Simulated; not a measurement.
All-electron atom: the hassium ion Hs+ in [Rn] 5f14 6d5 7s2.

Calculated with a radial shooting solver on a logarithmic mesh with Libxc functionals: non-relativistic Kohn-Sham, TASK exchange with Perdew-Wang LDA correlation, spin-unpolarised, spherical densities, point nucleus; meta-GGA in the generalised Kohn-Sham scheme; relativity is left out, which matters for an element this heavy.

Energy parts (Ry):
total: -75111.9756
kinetic: 75094.5933
electron-nucleus: -178058.8016
Hartree: 28979.0376
exchange-correlation: -1126.8050

Orbitals (lengths in bohr, moments of r in powers of bohr; r(90%) holds 90 % of the orbital's charge):
| orbital | occ. | eigenvalue (Ry) | <1/r> | r(90%) | <r^4> | <r> |
|---|---|---|---|---|---|---|
| 1s | 2 | -10310.31 | 107.4 | 0.0249 | 1.720e-07 | 0.01399 |
| 2s | 2 | -1851.985 | 25.65 | 0.0891 | 0.00002624 | 0.05822 |
| 2p | 6 | -1801.072 | 25.70 | 0.0789 | 0.00001611 | 0.04900 |
| 3s | 2 | -494.2962 | 10.25 | 0.208 | 0.0008037 | 0.1432 |
| 3p | 6 | -468.5218 | 10.22 | 0.201 | 0.0006858 | 0.1353 |
| 3d | 10 | -420.2104 | 10.19 | 0.179 | 0.0004234 | 0.1165 |
| 4s | 2 | -137.2356 | 4.798 | 0.421 | 0.01383 | 0.2971 |
| 4p | 6 | -124.6296 | 4.730 | 0.422 | 0.01375 | 0.2942 |
| 4d | 10 | -100.9142 | 4.601 | 0.419 | 0.01316 | 0.2857 |
| 4f | 14 | -67.55714 | 4.413 | 0.402 | 0.01091 | 0.2647 |
| 5s | 2 | -33.01688 | 2.335 | 0.826 | 0.2071 | 0.5882 |
| 5p | 6 | -27.57997 | 2.251 | 0.854 | 0.2358 | 0.6040 |
| 5d | 10 | -17.73522 | 2.069 | 0.927 | 0.3233 | 0.6432 |
| 5f | 14 | -5.35975 | 1.702 | 1.15 | 0.7883 | 0.7617 |
| 6s | 2 | -5.72416 | 1.026 | 1.80 | 4.664 | 1.271 |
| 6p | 6 | -3.99039 | 0.9319 | 1.99 | 6.987 | 1.390 |
| 6d | 5 | -1.33209 | 0.7006 | 2.78 | 26.53 | 1.841 |
| 7s | 2 | -0.87237 | 0.3894 | 4.62 | 196.6 | 3.218 |

The highest occupied level is 7s at -11.869 eV. Virial ratio -V/T = 2.00023. The electron density at the nucleus is 9.136e+05 e/bohr^3. The density falls to 0.001 e/bohr^3 at r = 4.67 bohr. Summed over all electrons, <r^2> = 80.01 bohr^2, which gives a Langevin (diamagnetic) susceptibility term of -63.4 x 10^-6 cm^3/mol.

Empty levels of this run are not shown, since the potential may be unsettled where no density lies.

Run time: the calculation behind this took 0.19 s of wall time on one thread (processor not recorded).
